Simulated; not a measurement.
The first iterations of a band of CH3ClO2Si (8 atoms, charge 0, multiplicity 1).

All numbers below come from RKS PBE0-D4/def2-SVP.

```json
{"movable images": "9", "climbing image": "yes", "spring": "5.0 eV/Å²", "optimiser": "quadratic models (default)", "start path": "through a guess of the saddle point", "force threshold": "0.03 eV/Å", "iteration limit": "60", "end points": "as typed, not relaxed"}
```

Image 0:

```xyz
8
Properties=species:S:1:pos:R:3
O -0.057 1.077 1.542
Si 0.503 -0.129 0.644
O 0.615 0.381 -0.937
C -0.241 -0.653 -0.904
Cl -1.988 -0.284 -1.169
H -0.577 1.804 1.003
H 1.852 -0.642 1.082
H -0.016 -1.612 -1.316
```

Image 10:

```xyz
8
Properties=species:S:1:pos:R:3
O -0.057 1.077 1.542
Si 0.503 -0.129 0.644
O 0.767 -1.451 1.620
C 1.945 -1.110 1.072
Cl 3.177 -0.368 2.163
H -0.577 1.804 1.003
H -0.419 -0.535 -0.478
H 2.439 -1.699 0.331
```

| iteration | highest image above the first end (eV) | largest band force component (eV/Å) |
| --- | --- | --- |
| 1 | 909.745 | 1618.880 |
| 2 | 430.665 | 710.745 |
| 3 | 255.544 | 358.064 |
| 4 | 130.575 | 235.401 |
| 5 | 62.695 | 95.407 |
| 6 | 33.331 | 49.958 |
| 7 | 15.773 | 27.390 |
| 8 | 7.366 | 12.453 |
| 9 | 3.826 | 5.918 |
| 10 | 2.467 | 3.396 |
| 11 | 2.161 | 2.529 |
| 12 | 2.043 | 3.209 |
| 13 | 1.893 | 1.885 |
| 14 | 1.715 | 1.659 |
| 15 | 1.450 | 1.280 |
| 16 | 1.118 | 1.241 |
| 17 | 1.136 | 1.351 |
| 18 | 1.217 | 1.188 |
| 19 | 1.199 | 1.196 |
| 20 | 1.154 | 2.142 |

Q: Does the band converge within its limit, and where does its top end?

A: The run ended unconverged. It ended after 60 iterations with the highest image 1.837 eV above the first end. The band didn't meet its force threshold, so its energies are provisional: the largest band force was still 1.85 eV/Å, and over the last iterations the top moved between 1.84 and 1.90 eV. Neighbouring images lie up to 2.4 Å apart, so the band is torn or far too coarse. The end points aren't both relaxed to the band's threshold either. Inner images lie below an end point, which means an intermediate or an end that isn't the lowest structure nearby.

Run time: 20 min on 2 threads of Intel(R) Xeon(R) Platinum 8259CL CPU @ 2.50GHz (Skylake/Cascade Lake), on a shared host, peak memory 0.24 GiB.
